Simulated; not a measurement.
# Which isomer of C2H10AlN gives these data?

These gas-phase data were calculated for one isomer of C2H10AlN at B3LYP-D3(BJ)/6-311G** (harmonic, unscaled wavenumbers; equilibrium rotational constants with average atomic masses):

| Quantity | Value |
| --- | --- |
| rotational constants | 7.701, 3.25, 2.623 GHz |
| all wavenumbers above 1500 cm⁻¹ | 3540, 3476, 3146, 3122, 3062, 3055, 3045, 2995, 1852, 1838, 1652, 1512, 1511 |

Candidates:

(1) `C[CH2][AlH2-][NH3+]`, a singlet
(2) `C[NH2+][AlH2-][CH3]`, a singlet

Question: Which candidate do the data belong to?

Answer: Candidate (2). 2 modes lie between 3250 and 3800 cm⁻¹, one for each N–H bond, while (1) has 3.

The same quantities for all candidates:

```
     rotational constants (GHz)                                                   wavenumbers above 1500 cm⁻¹  E above the lowest, B3LYP-D3(BJ)/6-311G** (kcal/mol)
(1)          7.004, 3.368, 2.59  3572, 3568, 3462, 3058, 3032, 3013, 2987, 2984, 1857, 1844, 1664, 1663, 1514                                                   0.0
(2)          7.701, 3.25, 2.623  3540, 3476, 3146, 3122, 3062, 3055, 3045, 2995, 1852, 1838, 1652, 1512, 1511                                                   2.5
```

Harmonic stretches to hydrogen usually lie a few per cent above observed fundamentals. Each candidate is one conformer. Programs: an electronic-structure code.

Time and hardware: 4 timed runs behind this (inputs of 14 atoms) took 54 s to 6.2 min of wall time each, on 2 threads of Intel Xeon at 2.5 GHz (Skylake/Cascade Lake). Launch command: `dft run input.yaml --threads 2 --pin off --max-ram 4350MiB --events-out events.jsonl --progress --plain --runs-dir runs`. The hosts were shared with other jobs. The program was a development build.
